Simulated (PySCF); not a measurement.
**Telling isomers of C₆H₆BrN apart by NMR**

- shielding tensors at PBE0/pcSseg-1 (GIAO)
- J: B3LYP/pcJ-1 (pcSseg-1 on Br) (spin–dipole term left out of most H,H and C,H couplings)
- geometry from PBE0-D3(BJ)/def2-SVP
- program: PySCF 2.14.0 with density-fitted response routines
- fast rotation and ring inversion assumed for equivalent nuclei, one computed conformer, relativity neglected, no solvent

Chemical shifts δ = σref − σ; TMS for 1H (31.27 ppm) and 13C (184.41 ppm), all at this level. Multiplet labels drop J under 1 Hz and among equivalent protons, and merge close values. Unscaled 3J(H,H) run several per cent high. Shifts are as computed. Against solution values, carbons near 30 ppm lie about +2 ppm off and those near 130 ppm about +5 ppm; carbons on Br a further +13 ppm. Of 1211 compounds with measured shifts, 218 miss one by over three times the rms of a fit or turn the order of signals round; such compounds aren't used in these exercises. Spin–orbit coupling, which shields carbons bonded to Br, is absent. OH and NH positions are gas-phase values without hydrogen bonding to other molecules.

(1) Tabulate the signals of `Nc1ccccc1Br`, `Nc1ccc(Br)cc1` and their relative energies.

(2) What is the quickest way to tell Nc1ccccc1Br from Nc1ccc(Br)cc1?

## Answers

(1) 
```tsv
SMILES	carbon types	δC	δH	E rel. (kcal/mol)
Nc1ccccc1Br	2×C 4×CH	149.6, 139.1, 134.1, 121.8, 121.7, 117.0	7.42 (dd, 1H), 7.14 (ddd, 1H), 6.67 (ddd, 1H), 6.60 (dd, 1H), 3.76 (br s, 2H)	0.0
Nc1ccc(Br)cc1	2×C 4×CH	150.1, 138.9, 127.0, 117.6	7.26 (d, 2H), 6.47 (d, 2H), 3.07 (br s, 2H)	1.3
```

Energies are electronic energies at PBE0/pcSseg-1 on these geometries, without zero-point or thermal terms, each for the one conformer computed, which needn't be the lowest.

(2) Count the carbon signals: 6 against 4. The first has an aromatic carbon bearing bromine (C) at 121.8 ppm, the second an aromatic carbon bearing bromine (C) at 127.0 ppm. Their most deshielded carbons lie at 149.6 and 150.1 ppm.

Timing: 4 timed runs behind this (inputs of 14 atoms) needed 23 to 93 s of wall time each, on one thread (processor not recorded).
